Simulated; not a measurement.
Reactions of C2HFZn, SMILES `C#[C][Zn][F]`.

Program: an electronic-structure code. Geometries: PBE0-D4/def2-TZVP. ΔE: electronic, gas phase. CCSD(T)/CBS adds triple-zeta CCSD(T) − MP2 to the extrapolated MP2 energy (def2 sets, frozen cores). This one scheme is used for every species, atoms too. DFT in def2-TZVPP. Open shells (•) are unrestricted, without spin–orbit coupling. Spin–orbit coupling would lower the free atoms: a little for C, F. For Se outer-core shells are correlated without core-valence functions, so the limit isn't a true one: a few kJ/mol of doubt a bond, and 10 to 20 or more in all where bonds break to atoms. Scalar relativity is left out up to krypton. Each species was taken in one conformer, which may not be the lowest.

| reaction | B2PLYP (kJ/mol) |
| --- | --- |
| `C#[C][Zn][F]` + silanol → `[F][Zn][O][SiH3]` + acetylene | -1 |
| `C#[C][Zn][F]` + `C[SeH]` → `[F][Zn][CH2][SeH]` + acetylene | 59 |
| `C#[C][Zn][F]` + HCl → `[F][Zn][Cl]` + acetylene | -71 |
| `C#[C][Zn][F]` + `CCS` → `C[CH](S)[Zn][F]` + acetylene | 75 |
| `C#[C][Zn][F]` + H₂ → `[F][ZnH]` + acetylene | 16 |
| `C#[C][Zn][F]` + `CC(N)=O` → `C#CNC(C)=O` + `[F][ZnH]` | 102 |
| `C#[C][Zn][F]` → 2 C• + F• + H• + Zn (atom) | 1878 |
| `C#[C][Zn][F]` + H₂ → `C#[C][ZnH]` + H–F | 57 |
| `C#[C][Zn][F]` + `C=C=N` → `C#CN=C=C` + `[F][ZnH]` | 95 |

Problem. Give the CCSD(T)/CBS values in the same order. (An estimate is asked.)

Solution. The calculation gave: -8, 52, -81, 68, 19, 107, 1894, 57, 106 kJ/mol.

Largest T1 diagnostic: 0.018, for `[F][ZnH]`.

Wall times of runs on species here (2 to 11 atoms): PBE0-D4/def2-TZVPP single point (18 runs), 0.05 to 12 s each; PBE0-D4/def2-TZVP vibrational analysis (15 runs), 0.15 s to 2.5 min each. They ran on 2 to 4 threads of various AMD EPYC, Arm Neoverse and Intel Xeon processors (where recorded). Some hosts were shared, so the times are rough. The program was a development build.
